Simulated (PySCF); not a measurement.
# Removing an electron from Nb(NEt)Br3

Compound: Nb(NEt)Br3, C2H5Br3NNb (singlet state).
Z-matrix (Å and degrees, PBE0-D3(BJ)/def2-SVP geometry), rows numbered from 1:
```
Nb
N   1  1.7161
C   2  1.4200  1  172.90
C   3  1.5208  2  111.08  1     0.77
H   3  1.1045  2  108.43  1   123.03
H   3  1.1046  2  108.37  1  -121.39
H   4  1.0995  3  110.52  2  -179.89
H   4  1.0999  3  110.50  2   -59.65
H   4  1.1000  3  110.50  2    59.91
Br  1  2.4434  2  106.26  3   179.12
Br  1  2.4391  2  103.91  3    57.97
Br  1  2.4395  2  104.00  3   -59.68
```

Level: B3LYP/def2-SVPD (PySCF). Frontier orbitals with their largest atomic shares (Löwdin; up to four atoms above 4 %):

```tsv
orbital	ε (eV)	main atoms
HOMO−3	-8.84	Br10 32 %, Br12 28 %, Br11 27 %, Nb1 11 %
HOMO−2	-8.31	Br10 34 %, Br12 33 %, Br11 33 %
HOMO−1	-7.79	Br10 37 %, N2 28 %, Br11 9 %, Br12 8 %
HOMO	-7.76	?
LUMO	-3.01	Nb1 65 %, Br11 13 %, Br12 13 %, Br10 6 %
LUMO+1	-2.94	Nb1 64 %, Br10 15 %, Br12 9 %, Br11 9 %
LUMO+2	-1.49	Nb1 53 %, N2 12 %, Br10 10 %, Br11 9 %
```

Problem. What vertical ionisation energy does ΔSCF give, and how far is −ε(HOMO) from it?

Solution. ΔSCF: 9.50 eV (916 kJ/mol; threshold wavelength 131 nm); ⟨S²⟩ of the doublet left behind is 0.764, against 0.75 for a pure doublet. −ε(HOMO) is 7.76 eV, 1.74 eV below it. In exact Kohn–Sham theory the two would be equal; B3LYP (global hybrid, 20 % exact exchange) falls short of its own ΔSCF value by 18 %.

Problem. On which atoms does the HOMO lie?

Solution. N2 (nitrogen bonded to C and Nb) 28 %, Br12 (bromine bonded to Nb) 26 %, Br11 (bromine bonded to Nb) 26 %, Nb1 (niobium bonded to 3 Br and N) 8 %, so no atom holds as much as 40 %. The HOMO−1 lies 0.03 eV lower.

Problem. And the vertical electron affinity, the fundamental gap, Mulliken's electronegativity and the hardness (with the factor ½)?

Solution. EA = 1.41 eV by ΔSCF (−ε(LUMO) = 3.01 eV). IE − EA = 8.09 eV against an orbital gap of 4.75 eV; (IE + EA)/2 = 5.46 eV; (IE − EA)/2 = 4.04 eV.

Problem. Shift the occupied levels rigidly so that −ε(HOMO) equals the ΔSCF value. What binding energies result?

Solution. The shift is +1.74 eV: HOMO 9.50, HOMO−1 9.53, HOMO−2 10.05, HOMO−3 10.58 eV. A rigid shift is only a rough guide to the deeper ionisations.

Problem. What kinetic energy would electrons from this vertical process carry with He II light (40.814 eV)?

Solution. 40.81 − 9.50 = 31.31 eV.

Problem. The lowest singlet excitation (vertical TDDFT, same level) lies at 3.56 eV. How far is it below IE − EA?

Solution. IE − EA = 8.09 eV, so by 4.53 eV.

Geometry: PBE0-D3(BJ)/def2-SVP; no solvent, vibrations or thermal averaging. Atoms past krypton carry effective core potentials; spin–orbit coupling is left out. The calculation is non-relativistic apart from the core potentials, for bromine too.

The TDDFT B3LYP/def2-SVPD run behind this (12 atoms in its input) needed 8.2 min (wall time) on one thread of Arm Neoverse V1, with a peak memory of 1.5 GiB. The host was shared with other jobs.
